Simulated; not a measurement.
C4H9Te, charge +1, singlet, geometry from GFN2-xTB (a state made from the parent by changing its charge) (all electrons, no relativity); WB97X/STO-3G.

The input:
Input:
```yaml
crystal:
  periodic: [false, false, false]
  atoms:
    - {symbol: C, position_ang: [-1.21496857, 1.15570888, -1.63644689]}
    - {symbol: C, position_ang: [-0.71599883, -0.14097393, -1.06652327]}
    - {symbol: C, position_ang: [0.65826560, -0.57857170, -1.50768188]}
    - {symbol: C, position_ang: [-1.75450443, -1.22049247, -0.96014708]}
    - {symbol: Te, position_ang: [0.48207736, 0.13130616, 0.84593827]}
    - {symbol: H, position_ang: [-2.08176034, 1.52024011, -1.08859853]}
    - {symbol: H, position_ang: [-1.53424090, 0.98774796, -2.66612809]}
    - {symbol: H, position_ang: [-0.44707509, 1.92869636, -1.64115046]}
    - {symbol: H, position_ang: [1.46570108, -0.52179477, -0.66404152]}
    - {symbol: H, position_ang: [0.69586907, -1.63400017, -1.77949510]}
    - {symbol: H, position_ang: [1.08461536, 0.07810005, -2.26678253]}
    - {symbol: H, position_ang: [-2.62602512, -0.87678817, -0.40637109]}
    - {symbol: H, position_ang: [-1.36699880, -2.12279332, -0.48804040]}
    - {symbol: H, position_ang: [-2.09487037, -1.48135303, -1.96338776]}
basis:
  gaussian:
    orbitals: STO-3G
hamiltonian:
  xc: {name: wB97X}
total_charge: 1
accuracy: high
```

Output, abridged:

```
Functional definition: wB97X
1057 factors; integrals over basis functions are off by at most 5.1e-9 eV
300 factors; integrals over basis functions are off by at most 1.6e-9 eV
mean field evaluation 1: about -182453.5384 eV, gradient 1.4e1 eV
mean field evaluation 2: about -182454.2145 eV, gradient 7.2e0 eV
mean field evaluation 4: about -182454.3858 eV, gradient 5.2e-1 eV
mean field evaluation 8: about -182454.3234 eV, gradient 5.4e-2 eV
mean field evaluation 16: about -182454.3235 eV, gradient 3.5e-6 eV
mean field -182454.32349401 eV, -6705.0727164227 hartree, gradient 3.2e-8 eV, S^2 0.000000; 0 other end points of the search recorded, 0 dependent functions left out
reference -182454.32349168 eV, -6705.0727163369 hartree; 42, 42 occupied and 14, 14 virtual orbitals, 1057 factors
Total energy: -182454.32349168 eV, -6705.0727163369 hartree
```
